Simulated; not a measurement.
A set of 12 reactions (ligand exchange), with CCSD(T)/CBS values in kJ/mol:

| reaction | ΔE |
| --- | --- |
| `OCCN[SiH3]` + `OB(Cl)CF` → `FCB(Cl)O[SiH3]` + `NCCO` | -55.5 |
| `O[CH2][SnH3]` + `N=C=O` → `O=C=[N][SnH3]` + CH₃OH | -83.5 |
| `C[BH][AlH2]` + `O[SiH3]` → `[AlH2][BH]O[SiH3]` + CH₄ | -134.1 |
| `N[SiH2][SiH2]N` + `N[Si](O)(Cl)Cl` → `N[SiH2]O[Si](N)(Cl)Cl` + `N[SiH3]` | -142.8 |
| `O[Si](O)(F)C[SiH2]Cl` + H–F → `O[Si](O)(F)F` + `C[SiH2]Cl` | -130.5 |
| `N[SiH2][AlH][TeH]` + PH₃ → `P[TeH]` + `N[SiH2][AlH2]` | 98.6 |
| `NC(=S)[O][AlH2]` + `O=CN[SiH3]` → `O=C[N]([AlH2])[SiH3]` + `NC(O)=S` | 15.3 |
| `C[BH][AlH2]` + `NC[SiH2]N` → `NC[SiH2][NH][AlH2]` + `BC` | -141.2 |
| `C[SiH2][GaH2]` + `NBO` → `OB[NH][GaH2]` + `C[SiH3]` | -31.3 |
| `[SiH3]C1CO1` + `OC1=CC1` → `[SiH3]OC1=CC1` + `C1CO1` | -93.0 |
| `C[SiH2][GeH2][OH]` + `OCO` → `C[SiH2]OCO` + `[OH][GeH3]` | -77.3 |
| `C/[C]([AlH2])=C\F` + `[CH2]1[NH][AlH]1` → `[AlH2][N]1[CH2][AlH]1` + `C/C=C\F` | -93.1 |

Calculated with an electronic-structure code (gas phase, PBE0-D4/def2-TZVP geometries, no zero-point term in ΔE). CBS: MP2 limit from def2 TZ/QZ plus the TZ coupled-cluster correction, frozen cores. This one scheme is used for every species. Double bonds are as drawn, so ΔE can hold a change between cis and trans. DFT in def2-TZVPP. B3LYP here is the variant with VWN-RPA as its local correlation; programs differ in this. Elements past krypton have def2 core potentials. For Ga, Ge, Sn, Te outer-core shells are correlated without core-valence functions, which leaves a few kJ/mol of doubt a bond. Scalar relativity is left out up to krypton. One conformer a species, not always the lowest. Close contacts that the SMILES don't draw, and that count in the energies: Ga···O 2.21 Å in `OB[NH][GaH2]`.

Q: Give the mean, mean absolute and largest difference (level minus CCSD(T)/CBS, kJ/mol) for: PBE-D4, r2SCAN-D4, B3LYP-D4, r2SCAN, PBE0, B3LYP, MP2/def2-TZVPP, SCS-MP2/def2-TZVPP, CCSD(T)/def2-TZVPP, HF/def2-QZVPP, MP2/def2-QZVPP, HF/CBS(def2), MP2/CBS(def2), CCSD/CBS(def2). (An estimate is asked.)

A: Computed: 
| level | mean | mean absolute | largest |
| --- | --- | --- | --- |
| PBE-D4 | 12.6 | 13.3 | 26.8 |
| r2SCAN-D4 | 2.8 | 3.8 | 6.6 |
| B3LYP-D4 | 0.8 | 3.3 | 11.7 |
| r2SCAN | 2.7 | 4.3 | -9.5 |
| PBE0 | 8.1 | 8.9 | 20.2 |
| B3LYP | 0.4 | 5.3 | -19.3 |
| MP2/def2-TZVPP | -3.7 | 4.8 | -10.8 |
| SCS-MP2/def2-TZVPP | -6.1 | 6.2 | -10.9 |
| CCSD(T)/def2-TZVPP | -1.0 | 1.8 | -4.8 |
| HF/def2-QZVPP | -13.9 | 16.3 | -40.7 |
| MP2/def2-QZVPP | -3.5 | 4.0 | -10.5 |
| HF/CBS(def2) | -14.1 | 16.5 | -41.1 |
| MP2/CBS(def2) | -2.7 | 3.2 | -9.8 |
| CCSD/CBS(def2) | -1.3 | 2.2 | -5.5 |

The largest T1 diagnostic in the set is 0.018, for `N=C=O` (customary mark 0.02).

CCSD(T)/CBS is a level of theory with its own doubt, and the functionals carry their triple-zeta basis error, so these figures describe this set and don't rank the functionals.

Wall-clock times of runs on species here (2 to 14 atoms): PBE-D4/def2-TZVPP single point (47 runs), 0.2 to 7.5 s each on 2 to 4 threads, plus one NVIDIA H100 GPU for 2 of the runs; B3LYP-D4/def2-TZVPP single point (47 runs), 0.25 to 14 s each on 2 to 4 threads, plus one NVIDIA H100 GPU for 2 of the runs; r2SCAN-D4/def2-TZVPP single point (47 runs), 0.5 to 13 s each on 2 to 4 threads, plus one NVIDIA H100 GPU for 2 of the runs; MP2/def2-QZVPP single point (34 runs), 4.1 to 60 s each on 2 to 4 threads, plus one NVIDIA H100 GPU for 2 of the runs; PBE0-D4/def2-TZVP relaxation (47 runs), 0.76 s to 4 min each on 2 to 4 threads, plus one NVIDIA H100 GPU for 3 of the runs; PBE0-D4/def2-TZVP vibrational analysis (33 runs), 1.2 s to 5.6 min each on 2 to 4 threads. They ran on various AMD EPYC, Arm Neoverse and Intel Xeon processors (where recorded). Some hosts and some GPUs were shared, and the program was a development build.
